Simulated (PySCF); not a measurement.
1,1,1-trifluoro-2-propanol, C3H5F3O.
SMILES: `C[C@H](O)C(F)(F)F`

Vertical excitations from PySCF (density fitting, frozen core in the response, grid level 2 and gas phase unless stated; continuum runs use non-equilibrium linear response for the excitations) on a GFN2-xTB geometry. Reference run:

```json
{"settings": "PBE0/def2-SVPD, full TDDFT, 6 singlets", "S1, eV (f)": "7.69 (0.005)", "S2, eV (f)": "8.70 (0.013)", "S3, eV (f)": "9.17 (0.009)", "S4, eV (f)": "9.24 (0.051)", "S5, eV (f)": "9.41 (0.010)", "S6, eV (f)": "9.94 (0.007)", "T1, eV (Tamm–Dancoff)": "7.34", "mean α (au)": "45.2"}
```

Task: What do these settings give: HF/IGLO-II, CIS, 1 singlet?

Result: 
```tsv
settings	S1, eV (f)	S2, eV (f)	S3, eV (f)	S4, eV (f)	S5, eV (f)	S6, eV (f)	T1, eV (Tamm–Dancoff)	mean α (au)
HF/IGLO-II, CIS, 1 singlet	9.69 (0.004)	–	–	–	–	–	8.93	36.7
```

S1 moves by +2.00 eV; functional, basis and response scheme change together, so the shift can't be laid on one. States are counted by energy in each run and needn't keep their character from row to row.

Task: Give the leading configurations of S1 (H = HOMO, L = LUMO) and the HOMO–LUMO gap of each run.

Result: 
| settings | S1 configurations (weight) | S1 (eV) | orbital gap (eV) | S1 − gap (eV) |
| --- | --- | --- | --- | --- |
| PBE0/def2-SVPD, full TDDFT, 6 singlets | H→L 0.94 | 7.69 | 9.21 | -1.52 |
| HF/IGLO-II, CIS, 1 singlet | H→L 0.57, H→L+1 0.23 | 9.69 | 17.14 | -7.45 |

The values belong to the conformer `[CH3:1][C@H:2]([OH:3])[C:4]([F:5])([F:6])[F:7]`: C1–C2–C4–F5 -65°, H–O3–C2–C1 -177°.

Of two timed runs behind this (inputs of 12 atoms), the shorter took 5.6 s of wall time and the longer 24 s, on one thread of Arm Neoverse V1. For example: TDDFT PBE0/def2-SVPD, 24 s. The hosts were shared with other jobs, which can slow a run.
